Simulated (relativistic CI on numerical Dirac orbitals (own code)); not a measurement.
Electric-dipole transitions in Mc XCVII

Calculated at this level of theory: Dirac-Coulomb-Breit CI, orbitals from a KLI potential per configuration, a model potential for QED, unscaled Slater integrals (own radial code, finite nucleus).

Configurations in the expansion (outside the closed core [Ne]): 3s2 3p6 3d, 3s2 3p5 3d2, 3s 3p6 3d2, 3s2 3p6 4s, 3s2 3p6 4p, 3s2 3p6 4d, 3s2 3p5 3d 4s, 3s2 3p6 4f, 3s2 3p5 3d 4p, 3p6 3d3, 3p5 3d4, 3p5 3d3 4s. Double excitations out of closed p, d and f shells are left out; levels of such configurations are missing from the list, as are those of other unlisted configurations, and high levels can miss mixing partners. These lack a partner that the ground configuration has and come out too high: 3s2 3p5 3d 4p.

```csv
λ vac (nm),Lower,Upper,A (s⁻¹),E lower (10³ cm⁻¹),E upper (10³ cm⁻¹)
0.16409,3s2 3p6 3d 2D_3/2 [1],3s2 3p6 4f 2F°_5/2 [111],1.47e+15,0.0,60940.6
0.17564,3s2 3p6 3d 2D_5/2 [7],3s2 3p6 4f 2F°_7/2 [112],1.47e+15,4766.4,61702.3
0.20937,3s2 3p6 3d 2D_5/2 [7],3s2 3p5 3d 4s 2D°_5/2 [85],2.60e+14,4766.4,52528.8
0.20980,3s2 3p6 3d 2D_3/2 [1],3s2 3p5 3d 4s 2D°_3/2 [72],3.26e+14,0.0,47664.7
0.20992,3s2 3p6 3d 2D_3/2 [1],3s2 3p5 3d 4s 2F°_5/2 [71],1.91e+14,0.0,47636.8
0.21021,3s2 3p6 3d 2D_3/2 [1],3s2 3p5 3d 4s 2F°_5/2 [69],1.52e+14,0.0,47570.9
0.21039,3s2 3p6 3d 2D_5/2 [7],3s2 3p5 3d 4s 2F°_7/2 [81],2.62e+14,4766.4,52297.0
0.31398,3s2 3p6 3d 2D_3/2 [1],3s2 3p5 3d2 2D°_3/2 [34],3.65e+14,0.0,31849.2
0.31439,3s2 3p6 3d 2D_5/2 [7],3s2 3p5 3d2 2P°_3/2 [45],2.41e+14,4766.4,36574.6
0.31450,3s2 3p6 3d 2D_3/2 [1],3s2 3p5 3d2 2P°_1/2 [33],1.83e+14,0.0,31796.0
0.31534,3s2 3p6 3d 2D_5/2 [7],3s2 3p5 3d2 2F°_7/2 [44],2.27e+14,4766.4,36477.8
0.31593,3s2 3p6 3d 2D_5/2 [7],3s2 3p5 3d2 2D°_5/2 [43],2.35e+14,4766.4,36418.9
0.32126,3s2 3p6 3d 2D_3/2 [1],3s2 3p5 3d2 4G°_5/2 [32],5.67e+13,0.0,31127.4
0.32188,3s2 3p5 3d2 2G°_7/2 [14],3s 3p6 3d2 2F_5/2 [50],1.35e+14,8576.5,39643.6
0.32221,3s2 3p5 3d2 2H°_11/2 [11],3s 3p6 3d2 2G_9/2 [49],2.47e+14,8533.8,39569.5
0.32271,3s2 3p5 3d2 4F°_5/2 [4],3s 3p6 3d2 2F_5/2 [36],1.08e+14,3796.4,34783.9
0.32272,3s2 3p5 3d2 2G°_7/2 [5],3s 3p6 3d2 2F_5/2 [36],2.72e+14,3797.6,34783.9
0.32291,3s2 3p5 3d2 4G°_11/2 [23],3s 3p6 3d2 4F_9/2 [60],2.45e+14,13138.9,44106.9
0.32296,3s2 3p5 3d2 2F°_7/2 [26],3s 3p6 3d2 2D_5/2 [61],2.36e+14,13361.9,44326.0
0.32312,3s2 3p5 3d2 4G°_9/2 [9],3s 3p6 3d2 4F_7/2 [46],2.42e+14,8399.2,39347.1
0.32327,3s2 3p5 3d2 4D°_3/2 [2],3s 3p6 3d2 4F_3/2 [35],1.53e+14,3703.0,34636.4
0.32336,3s2 3p5 3d2 4F°_7/2 [10],3s 3p6 3d2 4F_5/2 [47],1.62e+14,8468.8,39393.7
0.32347,3s2 3p5 3d2 2P°_3/2 [6],3s 3p6 3d2 4P_1/2 [37],3.81e+14,4189.5,35104.4
0.32414,3s2 3p5 3d2 4D°_1/2 [3],3s 3p6 3d2 4F_3/2 [35],1.00e+14,3785.4,34636.4
0.32425,3s2 3p5 3d2 4F°_5/2 [4],3s 3p6 3d2 4F_3/2 [35],1.42e+14,3796.4,34636.4
0.32498,3s2 3p5 3d2 2G°_9/2 [18],3s 3p6 3d2 2G_9/2 [49],1.16e+14,8798.8,39569.5
0.83447,3s2 3p5 3d 4s 4F°_9/2 [80],3s2 3p5 3d 4p 4G_11/2 [113],4.26e+13,52208.0,64191.7
1.0884,3s2 3p6 3d 2D_5/2 [7],3s2 3p5 3d2 2D°_5/2 [30],1.37e+13,4766.4,13954.1
1.0918,3s2 3p6 3d 2D_3/2 [1],3s2 3p5 3d2 2F°_5/2 [21],1.14e+13,0.0,9159.5
1.0987,3s2 3p6 3d 2D_3/2 [1],3s2 3p5 3d2 2D°_3/2 [20],1.06e+13,0.0,9101.3
```

Terms are leading LS components. Brackets give the number of a level in order of energy, since labels repeat. The list gives strong lines, with weight on those to low levels, without lines whose two gauges differ by over a factor of 2.5, among the lowest 200 of 570 levels, so that lines to higher ones, which can be the strongest, are missing. Levels whose partners in the same complex of configurations lie outside the list can be far off, and so can their lines. Rates are taken at the computed energies, electric ones in the length gauge.

At this charge energies of transitions that change n are usually good to better than 1 %, and those within a shell (Δn = 0) to a few per cent.

Problem. From the table, what is the radiative lifetime of 3s 3p6 3d2 4F_3/2?

Solution. The listed rates from this level add up to about 3.94e+14 s⁻¹, 98 % of its decay; with all channels τ = 2.47e-15 s.

LS names give the leading component of a level, which can be under half, so a name can repeat, a term be missing and a line seem to break the LS rules.

Time and hardware: the calculation behind this took 0.87 s of wall time on one thread of Arm Neoverse N1. The host was shared, so the time is rough.
